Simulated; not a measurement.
Species: the bohrium ion Bh+. Configuration: [Rn] 5f14 6d4 7s2 (the NIST ground configuration). Calculated with a radial shooting solver on a logarithmic mesh with Libxc functionals: non-relativistic Kohn-Sham, BLYP, spin-polarised, spherical densities, point nucleus; open shells are filled with parallel spins first (spin-orbit coupling, left out, can overturn this in heavy ions); relativity is left out, which matters for an element this heavy.

Unscreened Slater integrals over Kohn-Sham orbitals (hartree). They are taken over the spin-up orbitals.

F0(7s,7s): 0.27493
F0(7s,6d): 0.32499
G2(7s,6d): 0.066644
F0(7s,6p): 0.33941
G1(7s,6p): 0.023061
F0(7s,5f): 0.35616
G3(7s,5f): 0.011646
F0(6d,6d): 0.47045
F2(6d,6d): 0.25079
F4(6d,6d): 0.16769
F0(6d,6p): 0.53119
F2(6d,6p): 0.27017
G1(6d,6p): 0.32234
G3(6d,6p): 0.20192
F0(6d,5f): 0.59146
F2(6d,5f): 0.16769
F4(6d,5f): 0.081716
G1(6d,5f): 0.056026
G3(6d,5f): 0.050357
G5(6d,5f): 0.040540
F0(6p,6p): 0.63008
F2(6p,6p): 0.34672
F0(6p,5f): 0.75273
F2(6p,5f): 0.27878
G2(6p,5f): 0.11752
G4(6p,5f): 0.095917
F0(5f,5f): 1.1450
F2(5f,5f): 0.58221
F4(5f,5f): 0.38699
F6(5f,5f): 0.28708

Derived for the open shells (J is the average intra-shell exchange parameter used in DFT+U). 6d: Racah B = F2/49 - 5 F4/441 = 0.003217 hartree, C = 35 F4/441 = 0.01331 hartree, C/B = 4.14, F4/F2 = 0.669, J = (F2 + F4)/14 = 0.02989 hartree.

Run time: the calculation behind this took 0.28 s of wall time on one thread (processor not recorded).
